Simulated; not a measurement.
Reactions of CH6BClSSi, SMILES `BS[SiH](C)Cl`.

Gas-phase electronic energies from the program, PBE0-D4/def2-TZVP geometries. CCSD(T)/CBS adds triple-zeta CCSD(T) − MP2 to the extrapolated MP2 energy (def2 sets, frozen cores). def2 core potentials past Kr. For Ga, Sb outer-core shells are correlated without core-valence functions, which leaves a few kJ/mol of doubt a bond. Scalar relativity is left out up to krypton. Each species was taken in one conformer, which may not be the lowest.

```tsv
reaction	MP2/CBS(def2) (kcal/mol)	CCSD/CBS(def2) (kcal/mol)
`BS[SiH](C)Cl` + `O=C=[N][GaH][Cl]` → `C[SiH](Cl)N=C=O` + `B[S][GaH][Cl]`	-9.9	-10.3
`BS[SiH](C)Cl` + `[SiH3]CC[SiH2]Cl` → `BCC[SiH3]` + `C[SiH](Cl)S[SiH2]Cl`	4.1	5.0
`BS[SiH](C)Cl` + `N[SiH2]CO` → `BN[SiH2]CO` + `C[SiH](S)Cl`	-9.0	-10.6
`BS[SiH](C)Cl` + `BC(C)F` → `BC(B)(C)F` + `C[SiH](S)Cl`	21.0	22.6
`BS[SiH](C)Cl` + `[CH3][SbH2]` → `C[SiH](Cl)[SbH2]` + `BSC`	11.7	11.0
`BS[SiH](C)Cl` + `C[SiH2]C1CC1` → `BC1CC1` + `C[SiH2]S[SiH](C)Cl`	-2.4	-1.5
```

Problem. Give the CCSD(T)/CBS values in the same order. (Best estimate.)

Solution. Computed: -9.9, 5.2, -9.8, 21.7, 11.0, -1.4 kcal/mol.

Largest T1 diagnostic: 0.015, for `O=C=[N][GaH][Cl]`.

Wall-clock times of runs on species here: PBE0-D4/def2-TZVP vibrational analysis (11 runs), 37 s to 3.2 min each. They ran on 2 to 4 threads of Arm Neoverse V1 or Arm Neoverse V2 (where recorded). Some shared hosts; development build.
